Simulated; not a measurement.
Born–Oppenheimer molecular dynamics of C₂H₉AlO (13 atoms, charge 0, multiplicity 1). It starts from a rough guess of a transition structure, not a stationary point.

The calculation used UKS r2SCANh-D4/STO-3G.

```yaml
ensemble: NVE (velocity Verlet)
time_step: 0.5 fs
steps_asked: 150
starting_velocities_drawn_for: 600 K
seed: 222741
```

First frame:

```xyz
13
Properties=species:S:1:pos:R:3
Al -0.120 0.053 0.031
O 2.054 -0.010 -0.039
C -0.771 -1.647 0.828
C -0.851 1.329 -1.304
H 1.538 0.671 0.917
H 0.831 1.105 1.446
H 2.944 -0.318 -0.169
H -0.269 -2.519 0.396
H -0.544 -1.666 1.900
H -1.845 -1.823 0.729
H -0.592 2.356 -1.020
H -0.435 1.178 -2.306
H -1.939 1.293 -1.408
```

(1) How far do the bonds stretch over the last three quarters of this one trajectory? (Pairs bonded in most of those frames.)

Results:

(1) 
```json
{"bond": "Al1–O2", "mean (Å)": "1.994", "spread (Å)": "0.149", "shortest": "1.78", "longest": "2.18"}
{"bond": "Al1–C3", "mean (Å)": "1.937", "spread (Å)": "0.095", "shortest": "1.81", "longest": "2.11"}
{"bond": "Al1–C4", "mean (Å)": "1.927", "spread (Å)": "0.031", "shortest": "1.88", "longest": "1.97"}
{"bond": "Al1–H6", "mean (Å)": "1.580", "spread (Å)": "0.206", "shortest": "1.26", "longest": "1.84"}
{"bond": "O2–H5", "mean (Å)": "1.041", "spread (Å)": "0.080", "shortest": "0.91", "longest": "1.16"}
{"bond": "O2–H7", "mean (Å)": "1.036", "spread (Å)": "0.079", "shortest": "0.92", "longest": "1.17"}
{"bond": "C3–H8", "mean (Å)": "1.098", "spread (Å)": "0.022", "shortest": "1.05", "longest": "1.14"}
{"bond": "C3–H9", "mean (Å)": "1.099", "spread (Å)": "0.016", "shortest": "1.06", "longest": "1.13"}
{"bond": "C3–H10", "mean (Å)": "1.101", "spread (Å)": "0.043", "shortest": "1.03", "longest": "1.17"}
{"bond": "C4–H11", "mean (Å)": "1.096", "spread (Å)": "0.011", "shortest": "1.08", "longest": "1.12"}
{"bond": "C4–H12", "mean (Å)": "1.096", "spread (Å)": "0.010", "shortest": "1.08", "longest": "1.11"}
{"bond": "C4–H13", "mean (Å)": "1.096", "spread (Å)": "0.009", "shortest": "1.08", "longest": "1.11"}
```

Mean temperature of the second half: 1467 K. The conserved energy stayed within 1.6 meV per atom of its start (net change 0.43 meV per atom), so the integration is sound. The system heated up, since it started high on the potential surface and ran downhill. A run of 0.075 ps of so small a system gives no equilibrium averages. The orbitals stay closed-shell, which can raise the energy where a bond breaks towards radicals; this wasn't checked here. Limits of this set-up: minimal basis.

Run time: 22 min on 1 thread of Arm Neoverse N1 (shared host), peak memory 0.18 GiB.
